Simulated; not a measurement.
The numbers below are computed, except where a source is named.
All-electron atom: the seaborgium ion Sg2+ in [Rn] 5f14 6d3 7s1. Level of theory: Dirac Kohn-Sham, PBE, spin-unpolarised, spherical densities, finite nucleus; open shells fill j = l - 1/2 first; Fermi nuclear charge, rms radius 5.97 fm (estimated from 0.836 A^(1/3) + 0.57 fm) (a radial shooting solver on a logarithmic mesh with Libxc functionals).

Radial electron density D(r) = 4 pi r^2 rho(r):

```
   r/bohr * D(r) (the largest magnitude, 213, reaches the edge; | marks zero)
0.0005521 |      *
0.0006479 |       *
0.0007543 |         *
0.0008851 |           *
  0.00103 |             *
 0.001209 |               *
 0.001408 |                  *
 0.001639 |                     *
 0.001923 |                         *
 0.002239 |                            *
 0.002627 |                                *
 0.003059 |                                    *
 0.003589 |                                       *
 0.004179 |                                          *
 0.004865 |                                            *
 0.005709 |                                              *
 0.006646 |                                              *
 0.007799 |                                             *
 0.009079 |                                            *
  0.01065 |                                          *
   0.0124 |                                        *
  0.01444 |                                       *
  0.01695 |                                        *
  0.01973 |                                          *
  0.02315 |                                               *
  0.02695 |                                                   *
  0.03163 |                                                      *
  0.03682 |                                                     *
  0.04286 |                                                  *
   0.0503 |                                              *
  0.05856 |                                            *
  0.06872 |                                              *
     0.08 |                                                  *
  0.09388 |                                                      *
   0.1093 |                                                    *
   0.1272 |                                             *
   0.1493 |                                      *
   0.1738 |                                    *
    0.204 |                                       *
   0.2375 |                                         *
   0.2787 |                                    *
   0.3244 |                          *
   0.3777 |                  *
   0.4432 |               *
   0.5159 |               *
   0.6055 |               *
   0.7048 |            *
   0.8271 |         *
   0.9629 |      *
    1.121 |    *
    1.315 |   *
    1.531 |  *
    1.797 | *
    2.092 |*
    2.455 |*
    2.858 *
    3.327 *
    3.905 *
    4.546 *
    5.335 *
     6.21 *
    7.288 *
```

D(r) has 5 maxima, at r = 0.00649, 0.0337, 0.0969, 0.232, 0.528 bohr, and minima at 0.0147, 0.0595, 0.168, 0.465 bohr, inside which lie 2.18, 10.68, 30.42, 63.69 electrons.

Timing: the calculation behind this took 0.22 s of wall time on one thread (processor not recorded).
